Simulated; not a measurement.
The numbers below are computed, except where a source is named.
The chromium ion Cr+, 23 electrons, occupied as [Ar] 3d(up 2.75, down 2.25) (fractional occupations, a model configuration).

Code: a radial shooting solver on a logarithmic mesh with Libxc functionals. Model: non-relativistic Kohn-Sham, PBEsol, spin-polarised, spherical densities, point nucleus.

Energy parts (hartree):
| part | energy |
|---|---|
| total | -1042.72579 |
| kinetic | 1041.73609 |
| electron-nucleus | -2473.30356 |
| Hartree | 435.92469 |
| exchange-correlation | -47.08302 |

Orbitals (lengths in bohr, moments of r in powers of bohr; r(max) is where P^2 peaks; r(90%) holds 90 % of the orbital's charge):
| orbital | occ. | eigenvalue (hartree) | <r^2> | r(max) | r(90%) | <r> |
|---|---|---|---|---|---|---|
| 1s up | 1 | -214.4127 | 0.005534 | 0.04227 | 0.114 | 0.06423 |
| 1s down | 1 | -214.4128 | 0.005534 | 0.04227 | 0.114 | 0.06423 |
| 2s up | 1 | -24.39331 | 0.1037 | 0.2463 | 0.459 | 0.2963 |
| 2s down | 1 | -24.38671 | 0.1036 | 0.2463 | 0.459 | 0.2963 |
| 2p up | 3 | -20.77506 | 0.08388 | 0.1988 | 0.428 | 0.2611 |
| 2p down | 3 | -20.77009 | 0.08384 | 0.1988 | 0.428 | 0.2611 |
| 3s up | 1 | -2.91921 | 0.9625 | 0.7845 | 1.37 | 0.9124 |
| 3s down | 1 | -2.90269 | 0.9630 | 0.7846 | 1.37 | 0.9127 |
| 3p up | 3 | -1.91740 | 1.117 | 0.8016 | 1.50 | 0.9719 |
| 3p down | 3 | -1.90105 | 1.118 | 0.8018 | 1.51 | 0.9724 |
| 3d up | 2.75 | -0.37088 | 2.649 | 0.8380 | 2.50 | 1.397 |
| 3d down | 2.25 | -0.35614 | 2.719 | 0.8394 | 2.54 | 1.412 |

The highest occupied level is 3d down at -9.691 eV. The spin density at the nucleus is -0.0979 e/bohr^3 (1s -0.0018, 2s -0.1482, 3s 0.0521), a Fermi contact field of -5.13 T. Virial ratio -V/T = 2.00095. The density falls to 0.001 e/bohr^3 at r = 3.60 bohr. Summed over all electrons, <r^2> = 22.76 bohr^2, which gives a Langevin (diamagnetic) susceptibility term of -18 x 10^-6 cm^3/mol.

The calculation behind this took 0.18 s on one thread (processor not recorded).
